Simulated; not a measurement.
Coulomb parameter of the 5f shell of neutral protactinium in the model configuration [Rn] 5f1 6d1 7s2 7p1, as a second difference U = [E(n + 0.25) + E(n - 0.25) - 2 E(n)] / (0.25)^2 with all orbitals relaxed. "Bare": the charge of the atom changes with n. "Screened": the 7p shell takes up the change at fixed total charge, which measures U(5f,5f) + U(7p,7p) - 2 U(5f,7p). All-electron calculation, scalar-relativistic Kohn-Sham, r2SCAN, spin-unpolarised, spherical densities, finite nucleus; meta-GGA in the generalised Kohn-Sham scheme; Fermi nuclear charge, rms radius 5.6995 fm. Program: a radial shooting solver on a logarithmic mesh with Libxc functionals.

| case | configuration | E - E(n) (eV) |
|---|---|---|
| start | [Rn] 5f1 6d1 7s2 7p1 | 0.000 |
| bare +0.25 | [Rn] 5f1.25 6d1 7s2 7p1 | -1.557 |
| bare -0.25 | [Rn] 5f0.75 6d1 7s2 7p1 | 2.187 |
| screened +0.25 | [Rn] 5f1.25 6d1 7s2 7p0.75 | -1.209 |
| screened -0.25 | [Rn] 5f0.75 6d1 7s2 7p1.25 | 1.507 |

U(bare) = 10.092 eV, U(screened by 7p) = 4.776 eV, against the Slater integral F0(5f,5f) = 17.036 eV with frozen orbitals. The step up makes a negative ion, whose loosely bound charge lowers the bare value.

Cost: 5 timed runs behind this needed 0.16 to 0.18 s of wall time each (median 0.16 s), on one thread (processor not recorded).
